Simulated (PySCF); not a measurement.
Calculation: PBE0-D4/def2-TZVP // PBE0-D4/def2-SVP (PySCF). Isolated molecules, 0 K electronic values unless said otherwise. One relaxed conformer stands for a flexible species; it need not be the lowest. Delta-SCF ions had no search for a lower state. 

Reference species (SMILES): `C[O][Ge]([SH])([SH])[SH]` (neutral, multiplicity 1).

* **vertical ionisation energy (Delta-SCF)**: 9.37 eV
* **HOMO–LUMO gap**: 6.49 eV
* **LUMO**: -1.06 eV
* **S1 oscillator strength**: 0.016

After one change: the vertical ionisation energy (Delta-SCF) rises by 0.23 eV; the HOMO–LUMO gap rises by 0.74 eV; the LUMO rises by 0.51 eV; the S1 oscillator strength hardly moves.

Task: Name the change that produced these shifts. The new species is one of these.
A) `C[O][Ge]([SH])([SH])[O]C`
B) `[SH][Ge]([SH])([SH])[SH]`
C) `C[O][Ge]([SH])([O]C)[O]C`

Result: A, `C[O][Ge]([SH])([SH])[O]C`
